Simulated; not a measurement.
Dispersion coefficients C6 (hartree bohr^6) between ground-configuration atoms and ions, from the Casimir-Polder integral (3/pi) of alpha_A(iw) alpha_B(iw). All-electron calculation, scalar-relativistic Kohn-Sham, LB94 model potential, spin-polarised, spherical densities, finite nucleus; open shells are filled with parallel spins first; Fermi nuclear charge, rms radius of each element as measured or else 0.836 A^(1/3) + 0.57 fm. Program: a radial shooting solver on a logarithmic mesh with Libxc functionals. Response by self-consistent Sternheimer equations with the Hartree and adiabatic LDA kernel, the relativistic mass of each level held fixed and spin-orbit coupling left out. For heavy and open-shell atoms this level of theory can miss by tens of per cent.

C6       Ni    Cu+   Zn2+    Ga3+    Ge4+    As5+    Se6+    Br7+    Kr8+
Ni    245.9
Cu+   61.99  19.56
Zn2+  32.09  11.29  6.856
Ga3+  19.02  7.208  4.535   3.082
Ge4+  12.34  4.925  3.180   2.207   1.608
As5+  8.525  3.535  2.328   1.643   1.213  0.9261
Se6+  6.171  2.633  1.761   1.259  0.9406  0.7250  0.5724
Br7+  4.627  2.019  1.367  0.9882  0.7451  0.5791  0.4605  0.3729
Kr8+  3.566  1.584  1.084  0.7902  0.6006  0.4702  0.3763  0.3064  0.2531

Static polarisabilities (bohr^3): Ni ([Ar] 3d8 4s2) 34.96, Cu+ ([Ar] 3d10) 5.923, Zn2+ ([Ar] 3d10) 2.564, Ga3+ ([Ar] 3d10) 1.375, Ge4+ ([Ar] 3d10) 0.8372, As5+ ([Ar] 3d10) 0.5537, Se6+ ([Ar] 3d10) 0.3882, Br7+ ([Ar] 3d10) 0.2840, Kr8+ ([Ar] 3d10) 0.2147. The combination rule 2 Ca Cb / ((alpha_b/alpha_a) Ca + (alpha_a/alpha_b) Cb) gives 1.287 for Cu+-Kr8+, against 1.584 from the integral.

Cost: 9 timed runs behind this took 0.74 to 0.99 s of wall time each (median 0.76 s), on one thread (processor not recorded).
